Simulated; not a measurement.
Relaxations of different proposals for one formula. Hexafluorodisilane, drawn as F[Si](F)(F)[Si](F)(F)F. Multiplicity 1 throughout.

Atoms are numbered as in this geometry, which each start damages in one way:

```xyz
8

F      1.9078    -0.2976    -1.2278
Si     1.1150    -0.0630     0.1202
F      1.7705     1.2355     0.7442
F      1.6069    -1.2409     1.0548
Si    -1.1140     0.0612    -0.1222
F     -1.6106     1.2485    -1.0424
F     -1.7697    -1.2322    -0.7557
F     -1.9059     0.2885     1.2289
```
Charge 0, spin multiplicity 1.

Calculation: PBE0/def2-TZVP, restricted.

|  | start | first stationary point | final structure | point group | ΔE (kcal/mol) |
|---|---|---|---|---|---|
| A | every atom displaced at random, sigma 0.10 A | minimum | same bonds | D3d | 0.0 |
| B | bond Si2-F3 stretched by 0.9 A | minimum | same bonds | D3d | 0.0 |
| C | every atom displaced at random, sigma 0.20 A | minimum | same bonds | D3d | 0.0 |
| D | bond Si2-Si5 stretched by 0.9 A | minimum | same bonds | D3d | 0.0 |
| E | all coordinates scaled by 0.88 | minimum | same bonds | D3d | 0.0 |
| F | positions of Si5 and F7 exchanged | very flat minimum | complex of F4Si + F2Si (closest contact F···F 3.0 Å), F[Si](F)(F)F.F[Si]F | C1 | 29.4 |
| G | every atom displaced at random, sigma 0.40 A | minimum | same bonds | D3d | 0.0 |

ΔE is the electronic energy of the final structure above the lowest one found. Bonds are judged by distance (1.2 times the sum of covalent radii, 1.32 for bridging hydrogen, 1.5 where pieces are held stiffly; atoms across a flat four-ring of two O, N, S or halogen bridges, and doubly bridged s-block atoms, are not joined). These are local relaxations, not a global search.
F: Distances between the pieces and their soft modes are only loosely converged.
